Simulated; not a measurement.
The numbers below are computed, except where a source is named.
Species: Rf II. Configuration: [Rn] 5f14 6d1 7s2.

Code: a radial shooting solver on a logarithmic mesh with Libxc functionals. Model: scalar-relativistic Kohn-Sham, PBE, spin-polarised, spherical densities, finite nucleus; open shells are filled with parallel spins first (spin-orbit coupling, left out, can overturn this in heavy ions); Fermi nuclear charge, rms radius 5.95 fm (estimated from 0.836 A^(1/3) + 0.57 fm).

Energy parts (eV):
| part | energy |
|---|---|
| total | -1046568.65 |
| kinetic | 1308934.17 |
| electron-nucleus | -2720359.91 |
| Hartree | 380975.78 |
| exchange-correlation | -16118.69 |

Orbitals (lengths in bohr, moments of r in powers of bohr):
1s down: occ. 1; eigenvalue (eV) -157653.7; <r> 0.01124
1s up: occ. 1; eigenvalue (eV) -157653.7; <r> 0.01124
2s up: occ. 1; eigenvalue (eV) -30987.52; <r> 0.04712
2s down: occ. 1; eigenvalue (eV) -30987.51; <r> 0.04712
2p up: occ. 3; eigenvalue (eV) -24420.44; <r> 0.04576
2p down: occ. 3; eigenvalue (eV) -24420.42; <r> 0.04576
3s up: occ. 1; eigenvalue (eV) -8126.493; <r> 0.1222
3s down: occ. 1; eigenvalue (eV) -8126.491; <r> 0.1222
3p up: occ. 3; eigenvalue (eV) -6351.710; <r> 0.1295
3p down: occ. 3; eigenvalue (eV) -6351.708; <r> 0.1295
3d up: occ. 5; eigenvalue (eV) -5097.754; <r> 0.1187
3d down: occ. 5; eigenvalue (eV) -5097.746; <r> 0.1187
4s up: occ. 1; eigenvalue (eV) -2220.560; <r> 0.2615
4s down: occ. 1; eigenvalue (eV) -2220.550; <r> 0.2615
4p up: occ. 3; eigenvalue (eV) -1644.059; <r> 0.2876
4p down: occ. 3; eigenvalue (eV) -1644.049; <r> 0.2876
4d up: occ. 5; eigenvalue (eV) -1166.070; <r> 0.2969
4d down: occ. 5; eigenvalue (eV) -1166.059; <r> 0.2969
4f up: occ. 7; eigenvalue (eV) -695.3959; <r> 0.2850
4f down: occ. 7; eigenvalue (eV) -695.3860; <r> 0.2850
5s up: occ. 1; eigenvalue (eV) -532.0190; <r> 0.5253
5s down: occ. 1; eigenvalue (eV) -531.9943; <r> 0.5253
5p up: occ. 3; eigenvalue (eV) -344.8792; <r> 0.5998
5p down: occ. 3; eigenvalue (eV) -344.8609; <r> 0.5998
5d up: occ. 5; eigenvalue (eV) -177.9128; <r> 0.6881
5d down: occ. 5; eigenvalue (eV) -177.8962; <r> 0.6881
6s up: occ. 1; eigenvalue (eV) -85.6586; <r> 1.141
6s down: occ. 1; eigenvalue (eV) -85.4754; <r> 1.139
6p up: occ. 3; eigenvalue (eV) -41.9103; <r> 1.455
6p down: occ. 3; eigenvalue (eV) -41.5124; <r> 1.450
5f up: occ. 7; eigenvalue (eV) -25.9531; <r> 0.9410
5f down: occ. 7; eigenvalue (eV) -25.8503; <r> 0.9380
7s up: occ. 1; eigenvalue (eV) -12.7186; <r> 3.016
7s down: occ. 1; eigenvalue (eV) -12.1672; <r> 3.046
6d up: occ. 1; eigenvalue (eV) -9.6605; <r> 2.439
6d down: occ. 0; eigenvalue (eV) -9.0694; <r> 2.460

The highest occupied level is 6d up at -9.660 eV. Summed over all electrons, <r^2> = 71.47 bohr^2, which gives a Langevin (diamagnetic) susceptibility term of -56.6 x 10^-6 cm^3/mol. For comparison, the ionisation energy in NIST's Atomic Spectra Database is 14.35 eV (theoretical). In exact Kohn-Sham theory the highest level is minus the ionisation energy, but local and semilocal functionals leave it too shallow, through self-interaction and a potential that decays too fast; potentials with the right tail come closer. The spin density at the nucleus is -4.22 e/bohr^3 (1s 0.02, 2s -0.86, 3s 0.39, 4s 0.41, 5s 0.46, 6s -22.07, 7s 17.43). The density falls to 0.001 e/bohr^3 at r = 4.56 bohr. The electron density at the nucleus is 1.951e+07 e/bohr^3 (large components only).

Timing: the run behind this took 0.51 s of wall time on one thread (processor not recorded).
